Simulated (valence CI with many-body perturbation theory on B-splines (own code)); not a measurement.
Forbidden lines of Fl C

Level of theory: valence CI with perturbative core correlation (CI+MBPT): five valence electrons over a frozen Dirac-Fock core [Ne], a basis of 11 s, 11 p, 10 d, 8 f, 5 g, 2 h functions for each j, with the one-electron correlation potential Σ1, the two-electron term Σ2, the three-electron term Σ3, Breit, model QED; selected CI, second order for the rest, scaled by the run's own slope (own B-spline code, finite nucleus).

No measured spectrum was set against this ion. As an estimate, large intervals hold to a few tenths of a per cent, small ones and those within an open d or f shell to about a per cent. Among the levels kept, up to 4000 cm⁻¹ of a level comes from second order outside the variational space, and about a tenth of that is noise between levels of different J, which matters for small intervals. The start configuration was taken from a lighter ion of the sequence.

Lines 1 to 50 of 77 in falling wavelength, among levels below 8277.1 eV, chosen from the decays that carry over 1 % of a level's rate. Wavelengths and rates use the calculated energies. Electric multipoles are in the length gauge, E1 and E2 with the static RPA response of the core. S is in atomic units (e²a₀⁴ for E2 and M2, e²a₀⁶ for E3), for M1 in squared Bohr magnetons. Weak lines are less certain than strong ones. Lines between different terms over intervals too small for the method are left out, as are lines whose strength nearly cancels. The highest levels of a list are the least certain.

Levels are named by their leading jj configuration (3d3/2^4 stands for four electrons in 3d with j = 3/2), which in mixed levels can hold well under half, so a name can repeat and another be missing. Letters in brackets count levels of one name in rising energy.

```tsv
λ vac (nm)	Upper	Lower	Type	A (s⁻¹)	S (a.u.)
2.095	(3s^2 3p1/2 3p3/2 3d5/2) J=9/2	(3s^2 3p1/2 3p3/2 3d3/2) J=7/2	M1	1.15e+09	3.90e+00
0.3866	(3s 3p1/2 3p3/2 3d3/2 3d5/2) J=5/2	(3s 3p1/2^2 3d3/2 3d5/2) J=3/2 [a]	M1	1.18e+11	1.51e+00
0.3815	(3s^2 3p1/2 3p3/2 3d5/2) J=7/2 [a]	(3s^2 3p1/2^2 3d5/2) J=5/2	M1	1.57e+11	2.59e+00
0.3815	(3s^2 3p1/2 3p3/2 3d5/2) J=7/2 [a]	(3s^2 3p1/2^2 3d5/2) J=5/2	E2	3.55e+09	2.05e-05
0.3813	(3s^2 3p3/2^2 3d5/2) J=7/2	(3s^2 3p1/2 3p3/2 3d5/2) J=7/2 [b]	M1	2.34e+10	3.85e-01
0.3811	(3s^2 3p3/2^2 3d5/2) J=9/2	(3s^2 3p1/2 3p3/2 3d5/2) J=7/2 [b]	M1	7.83e+10	1.61e+00
0.3811	(3s^2 3p3/2^2 3d5/2) J=9/2	(3s^2 3p1/2 3p3/2 3d5/2) J=7/2 [b]	E2	7.77e+09	5.58e-05
0.3809	(3s^2 3p3/2^2 3d5/2) J=1/2	(3s^2 3p1/2 3p3/2 3d5/2) J=1/2	M1	3.02e+10	1.24e-01
0.3801	(3s^2 3p3/2^2 3d5/2) J=9/2	(3s^2 3p1/2 3p3/2 3d5/2) J=5/2 [b]	E2	1.26e+10	8.96e-05
0.3793	(3s^2 3p1/2 3p3/2 3d5/2) J=9/2	(3s^2 3p1/2^2 3d5/2) J=5/2	E2	2.65e+10	1.86e-04
0.3789	(3s^2 3p1/2 3p3/2 3d3/2) J=5/2 [a]	(3s^2 3p1/2^2 3d3/2) J=3/2	M1	8.74e+10	1.06e+00
0.3789	(3s^2 3p1/2 3p3/2 3d3/2) J=5/2 [a]	(3s^2 3p1/2^2 3d3/2) J=3/2	E2	1.31e+10	5.50e-05
0.3787	(3s^2 3p1/2 3p3/2 3d5/2) J=3/2 [a]	(3s^2 3p1/2^2 3d5/2) J=5/2	M1	9.24e+10	7.44e-01
0.3780	(3s^2 3p1/2 3p3/2 3d5/2) J=5/2 [a]	(3s^2 3p1/2^2 3d5/2) J=5/2	M1	9.72e+10	1.17e+00
0.3777	(3s^2 3p1/2 3p3/2 3d3/2) J=1/2 [a]	(3s^2 3p1/2^2 3d3/2) J=3/2	M1	1.51e+11	6.03e-01
0.3776	(3s^2 3p1/2 3p3/2^2) J=3/2	(3s^2 3p1/2^2 3p3/2) J=3/2	M1	2.70e+11	2.16e+00
0.3776	(3s^2 3p1/2 3p3/2^2) J=3/2	(3s^2 3p1/2^2 3p3/2) J=3/2	E2	1.41e+10	3.86e-05
0.3776	(3s^2 3p3/2^2 3d5/2) J=7/2	(3s^2 3p1/2 3p3/2 3d5/2) J=5/2 [a]	M1	1.30e+11	2.07e+00
0.3776	(3s^2 3p3/2^2 3d5/2) J=7/2	(3s^2 3p1/2 3p3/2 3d5/2) J=5/2 [a]	E2	7.80e+09	4.28e-05
0.3772	(3s^2 3p3/2^2 3d5/2) J=5/2 [a]	(3s^2 3p1/2 3p3/2 3d5/2) J=1/2	E2	1.31e+10	5.37e-05
0.3769	(3s^2 3p3/2^2 3d5/2) J=7/2	(3s^2 3p1/2 3p3/2 3d5/2) J=3/2 [a]	E2	1.85e+10	1.00e-04
0.3768	(3s^2 3p3/2^2 3d5/2) J=5/2 [a]	(3s^2 3p1/2 3p3/2 3d5/2) J=3/2 [b]	M1	9.81e+10	1.17e+00
0.3768	(3s^2 3p3/2^2 3d5/2) J=5/2 [a]	(3s^2 3p1/2 3p3/2 3d5/2) J=3/2 [b]	E2	1.31e+10	5.33e-05
0.3768	(3s^2 3p1/2 3p3/2 3d3/2) J=7/2	(3s^2 3p1/2^2 3d3/2) J=3/2	E2	2.95e+10	1.60e-04
0.3766	(3s^2 3p3/2^3) J=3/2	(3s^2 3p1/2 3p3/2^2) J=1/2	M1	6.75e+10	5.34e-01
0.3766	(3s^2 3p3/2^3) J=3/2	(3s^2 3p1/2 3p3/2^2) J=1/2	E2	1.75e+10	4.74e-05
0.3762	(3s^2 3p3/2^2 3d5/2) J=7/2	(3s^2 3p1/2 3p3/2 3d5/2) J=9/2	M1	3.15e+10	4.98e-01
0.3762	(3s^2 3p3/2^2 3d5/2) J=7/2	(3s^2 3p1/2 3p3/2 3d5/2) J=9/2	E2	2.33e+10	1.26e-04
0.3760	(3s^2 3p3/2^2 3d5/2) J=9/2	(3s^2 3p1/2 3p3/2 3d5/2) J=9/2	M1	1.11e+11	2.19e+00
0.3760	(3s^2 3p3/2^2 3d5/2) J=9/2	(3s^2 3p1/2 3p3/2 3d5/2) J=9/2	E2	2.61e+10	1.75e-04
0.3758	(3s^2 3p1/2 3p3/2^2) J=5/2	(3s^2 3p1/2^2 3p3/2) J=3/2	E2	4.96e+10	1.99e-04
0.3758	(3s^2 3p1/2 3p3/2^2) J=5/2	(3s^2 3p1/2^2 3p3/2) J=3/2	M1	4.50e+10	5.32e-01
0.3752	(3s^2 3p1/2 3p3/2 3d5/2) J=5/2 [b]	(3s^2 3p1/2^2 3d5/2) J=5/2	M1	8.20e+10	9.64e-01
0.3750	(3s^2 3p3/2^2 3d5/2) J=1/2	(3s^2 3p1/2 3p3/2 3d5/2) J=5/2 [a]	E2	5.78e+10	7.65e-05
0.3743	(3s^2 3p3/2^2 3d5/2) J=1/2	(3s^2 3p1/2 3p3/2 3d5/2) J=3/2 [a]	M1	2.43e+11	9.45e-01
0.3741	(3s^2 3p3/2^2 3d5/2) J=7/2	(3s^2 3p1/2 3p3/2 3d5/2) J=7/2 [a]	M1	8.65e+10	1.34e+00
0.3741	(3s^2 3p3/2^2 3d5/2) J=7/2	(3s^2 3p1/2 3p3/2 3d5/2) J=7/2 [a]	E2	9.21e+09	4.82e-05
0.3739	(3s^2 3p3/2^2 3d5/2) J=9/2	(3s^2 3p1/2 3p3/2 3d5/2) J=7/2 [a]	M1	8.36e+10	1.62e+00
0.3739	(3s^2 3p3/2^2 3d5/2) J=9/2	(3s^2 3p1/2 3p3/2 3d5/2) J=7/2 [a]	E2	2.17e+10	1.42e-04
0.3733	(3s^2 3p3/2^3) J=3/2	(3s^2 3p1/2 3p3/2^2) J=5/2	E2	7.60e+10	1.97e-04
0.3733	(3s^2 3p3/2^3) J=3/2	(3s^2 3p1/2 3p3/2^2) J=5/2	M1	6.93e+10	5.35e-01
0.3725	(3s^2 3p1/2 3p3/2^2) J=1/2	(3s^2 3p1/2^2 3p3/2) J=3/2	M1	1.39e+11	5.32e-01
0.3725	(3s^2 3p1/2 3p3/2^2) J=1/2	(3s^2 3p1/2^2 3p3/2) J=3/2	E2	3.65e+10	4.68e-05
0.3724	(3s^2 3p1/2 3p3/2 3d5/2) J=3/2 [b]	(3s^2 3p1/2^2 3d5/2) J=5/2	M1	8.87e+10	6.79e-01
0.3724	(3s^2 3p3/2^2 3d5/2) J=3/2	(3s^2 3p1/2 3p3/2 3d5/2) J=5/2 [b]	M1	1.22e+11	9.35e-01
0.3715	(3s^2 3p3/2^3) J=3/2	(3s^2 3p1/2 3p3/2^2) J=3/2	M1	2.77e+11	2.11e+00
0.3715	(3s^2 3p3/2^3) J=3/2	(3s^2 3p1/2 3p3/2^2) J=3/2	E2	1.46e+10	3.68e-05
0.3715	(3s^2 3p3/2^2 3d5/2) J=5/2 [b]	(3s^2 3p1/2 3p3/2 3d5/2) J=5/2 [b]	M1	1.38e+11	1.57e+00
0.3714	(3s^2 3p3/2^2 3d5/2) J=5/2 [a]	(3s^2 3p1/2 3p3/2 3d5/2) J=5/2 [a]	M1	1.76e+10	2.00e-01
0.3707	(3s^2 3p3/2^2 3d5/2) J=5/2 [a]	(3s^2 3p1/2 3p3/2 3d5/2) J=3/2 [a]	M1	2.06e+10	2.34e-01
```

A run of the calculation behind this took 2.8 min on one thread of Arm Neoverse V1. The host was shared with other jobs, which can slow a run.
